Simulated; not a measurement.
Results of a calculation; reference values are marked as such.
Ionisation ladder of strontium, from Sr to Sr9+. Each ion is in the ground configuration listed by NIST, and IE = E(next ion) - E(this ion). Code: a radial shooting solver on a logarithmic mesh with Libxc functionals. Model: scalar-relativistic Kohn-Sham, PBE, spin-polarised, spherical densities, finite nucleus; open shells are filled with parallel spins first (spin-orbit coupling, left out, can overturn this in heavy ions); Fermi nuclear charge, rms radius 4.224 fm.

species,configuration,"IE, Delta-SCF (eV)",-e(HOMO) (eV),HOMO,"IE, NIST (eV)",kind,error (eV)
Sr,[Kr] 5s2,5.699,3.526,5s,5.695,exp.,+0.004
Sr+,[Kr] 5s1,11.193,8.677,5s up,11.030,exp.,+0.162
Sr2+,[Kr],42.993,36.517,4p,42.884,exp.,+0.109
Sr3+,[Ar] 3d10 4s2 4p5,56.353,49.594,4p down,56.280,semi-emp.,+0.073
Sr4+,[Ar] 3d10 4s2 4p4,70.136,63.206,4p down,71,semi-emp.,-0.564
Sr5+,[Ar] 3d10 4s2 4p3,89.161,81.490,4p up,88,theory,+1.161
Sr6+,[Ar] 3d10 4s2 4p2,104.77,96.934,4p up,104,theory,+0.8
Sr7+,[Ar] 3d10 4s2 4p1,120.59,112.69,4p up,121.2,semi-emp.,-0.6
Sr8+,[Ar] 3d10 4s2,159.24,150.64,4s,158.3,semi-emp.,+0.9
Sr9+,[Ar] 3d10 4s1,179.10,170.23,4s up,177.3,exp.,+1.8

Reference values: NIST Atomic Spectra Database (exp. = measured, semi-emp. = semi-empirical, theory = theoretical value adopted there). Errors are taken from the NIST values before rounding. The ionisation energy per charge of the ion left behind rises most, in proportion, at Sr2+ ([Kr]), from 5.596 to 14.331 eV. Against the entries that are not theoretical the mean signed error is +0.3 % and the largest +1.5 %. Open shells are spherical and high-spin; term and fine-structure splittings are not resolved.

Timing: 11 timed runs behind this needed 0.13 to 2.7 s of wall time each (median 0.16 s), on one thread (processor not recorded).
